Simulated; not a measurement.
Reactions of AlFH4OSi (`O[SiH](F)[AlH2]`).

Calculated with an electronic-structure code (gas phase, PBE0-D4/def2-TZVP geometries, no zero-point term in ΔE). CBS: MP2 limit from def2 TZ/QZ plus the TZ coupled-cluster correction, frozen cores. This one scheme is used for every species. Double bonds are as drawn, so ΔE can hold a change between cis and trans. For Ge outer-core shells are correlated without core-valence functions, which leaves a few kJ/mol of doubt a bond. Scalar relativity is left out up to krypton. One conformer a species, not always the lowest. Close contacts that the SMILES don't draw, and that count in the energies: S···Al 2.53 Å in `F[SiH]([AlH2])S`.

(1) Order these by ΔE at CCSD(T)/CBS, lowest first. (Estimate.)
A. `O[SiH](F)[AlH2]` + `CC` → `CC[SiH](F)[AlH2]` + H₂O
B. `O[SiH](F)[AlH2]` + `C=C[SiH2]S` → `C=C[SiH2][S][AlH2]` + `O[SiH2]F`
C. `O[SiH](F)[AlH2]` + `O[SiH2]/C=C\[SiH2]O` → `O[SiH2]/C=C\[SiH](O)F` + `O[SiH2][AlH2]`
D. `O[SiH](F)[AlH2]` + `CCC(O)(F)F` → `F[SiH](F)[AlH2]` + `CCC(O)(O)F`
E. `O[SiH](F)[AlH2]` + `F[CH2][AlH2]` → `[AlH2][CH2][AlH2]` + `O[SiH](F)F`
F. `O[SiH](F)[AlH2]` + `F[CH2][GeH3]` → `O[SiH]([AlH2])CF` + `[F][GeH3]`
G. `O[SiH](F)[AlH2]` + `CCCCS` → `F[SiH]([AlH2])S` + `CCCCO`
H. `O[SiH](F)[AlH2]` + `CB(F)[SiH2]F` → `CB(F)[SiH2][AlH2]` + `O[SiH](F)F`

Largest T1 diagnostic: 0.014, for `CB(F)[SiH2][AlH2]`.

## Answers

(1) E (-3.43 eV), B (-1.51 eV), H (-0.74 eV), D (-0.30 eV), C (-0.14 eV), G (+0.76 eV), F (+0.96 eV), A (+1.13 eV).

Wall-clock times of runs on species here (3 to 15 atoms): PBE0-D4/def2-TZVP relaxation (24 runs), 0.8 s to 4.6 min each on 2 to 4 threads, plus one NVIDIA H100 GPU for 3 of the runs; PBE0-D4/def2-TZVP vibrational analysis (15 runs), 0.8 s to 4.7 min each on 2 to 4 threads. They ran on various AMD EPYC, Arm Neoverse and Intel Xeon processors (where recorded). Some hosts and some GPUs were shared, so the times are rough. The program was a development build.
